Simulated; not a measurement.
Results of a calculation; reference values are marked as such.
Problem. Ionisation of Ac+, [Rn] 7s2, to Ac2+, [Rn] 7s1, under several functionals. Scalar-relativistic Kohn-Sham, spin-polarised, spherical densities, finite nucleus; open shells are filled with parallel spins first (spin-orbit coupling, left out, can overturn this in heavy ions); a radial shooting solver on a logarithmic mesh with Libxc functionals. Known Delta-SCF values: XLYP 11.805 eV. What does exchange-only B88 give, and what is its highest occupied eigenvalue?

Solution. 10.955 eV by Delta-SCF; the 7s eigenvalue is -8.571 eV. NIST: 11.75 eV (semi-empirical).

Run times: 10 timed runs behind this needed 0.32 to 0.43 s of wall time each (median 0.34 s), on one thread (processor not recorded).
